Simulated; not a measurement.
Cm87+, configuration [He] 2s2 2p5.

Method: non-relativistic Kohn-Sham, PBE, spin-polarised, spherical densities, point nucleus; open shells are filled with parallel spins first (spin-orbit coupling, left out, can overturn this in heavy ions); relativity is left out, which matters for an element this heavy; computed with a radial shooting solver on a logarithmic mesh with Libxc functionals.

Energy parts (hartree):
| part | energy |
|---|---|
| total | -16605.1316 |
| kinetic | 16604.7525 |
| electron-nucleus | -33873.4493 |
| Hartree | 809.6204 |
| exchange-correlation | -146.0552 |

Orbitals (lengths in bohr, moments of r in powers of bohr):
orbital  occ.  eigenvalue (hartree)       <r^4>
1s up       1             -4377.814   2.744e-07
1s down     1             -4377.126   2.743e-07
2s up       1             -1023.489  0.00003898
2s down     1             -1022.461  0.00003905
2p up       3             -1007.976  0.00002375
2p down     2             -1006.679  0.00002381

The highest occupied level is 2p down at -27393 eV. The spin density at the nucleus is -19.75 e/bohr^3 (1s -66.72, 2s 46.96). For comparison, the ionisation energy in NIST's Atomic Spectra Database is 28180 eV (theoretical). In exact Kohn-Sham theory the highest level is minus the ionisation energy, but local and semilocal functionals leave it too shallow, through self-interaction and a potential that decays too fast; potentials with the right tail come closer. The electron density at the nucleus is 6.23e+05 e/bohr^3. The density falls to 0.001 e/bohr^3 at r = 0.26 bohr. Summed over all electrons, <r^2> = 0.02814 bohr^2, which gives a Langevin (diamagnetic) susceptibility term of -0.0223 x 10^-6 cm^3/mol. Spin moment in Bohr magnetons: 1.

The calculation behind this took 0.06 s of wall time on one thread (processor not recorded).
